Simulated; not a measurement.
Eu I, configuration [Xe] 4f7 6s1.5 5d0.5 (fractional occupations, a model configuration). Method: scalar-relativistic Kohn-Sham, PBE, spin-polarised, spherical densities, finite nucleus; open shells are filled with parallel spins first (spin-orbit coupling, left out, can overturn this in heavy ions); Fermi nuclear charge, rms radius 5.1115 fm; computed with a radial shooting solver on a logarithmic mesh with Libxc functionals.

Unscreened Slater integrals over Kohn-Sham orbitals (hartree). They are taken over the spin-up orbitals. Empty in this configuration: 6p.

F0(5d,5d): 0.27161
F2(5d,5d): 0.12748
F4(5d,5d): 0.080203
F0(5d,4f): 0.37278
F2(5d,4f): 0.079662
F4(5d,4f): 0.038036
G1(5d,4f): 0.044844
G3(5d,4f): 0.032158
G5(5d,4f): 0.023547
F0(5d,6s): 0.23077
G2(5d,6s): 0.086142
F0(5d,5p): 0.35151
F2(5d,5p): 0.14110
G1(5d,5p): 0.15154
G3(5d,5p): 0.091567
F0(5d,6p): 0.17859
F2(5d,6p): 0.066388
G1(5d,6p): 0.058696
G3(5d,6p): 0.038373
F0(4f,4f): 0.99276
F2(4f,4f): 0.45596
F4(4f,4f): 0.28319
F6(4f,4f): 0.20295
F0(4f,6s): 0.27564
G3(4f,6s): 0.0098528
F0(4f,5p): 0.65627
F2(4f,5p): 0.23322
G2(4f,5p): 0.13318
G4(4f,5p): 0.099901
F0(4f,6p): 0.19757
F2(4f,6p): 0.018026
G2(4f,6p): 0.0046074
G4(4f,6p): 0.0040142
F0(6s,6s): 0.21123
F0(6s,5p): 0.26622
G1(6s,5p): 0.017848
F0(6s,6p): 0.17117
G1(6s,6p): 0.098646
F0(5p,5p): 0.55530
F2(5p,5p): 0.29748
F0(5p,6p): 0.19335
F2(5p,6p): 0.032395
G0(5p,6p): 0.0055408
G2(5p,6p): 0.0071703
F0(6p,6p): 0.14915
F2(6p,6p): 0.079055

Derived for the open shells (J is the average intra-shell exchange parameter used in DFT+U). 4f: F4/F2 = 0.621, F6/F2 = 0.445, J = (286 F2 + 195 F4 + 250 F6)/6435 = 0.03673 hartree. 5d: Racah B = F2/49 - 5 F4/441 = 0.001692 hartree, C = 35 F4/441 = 0.006365 hartree, C/B = 3.76, F4/F2 = 0.629, J = (F2 + F4)/14 = 0.01483 hartree.

The calculation behind this took 0.35 s of wall time on one thread (processor not recorded).
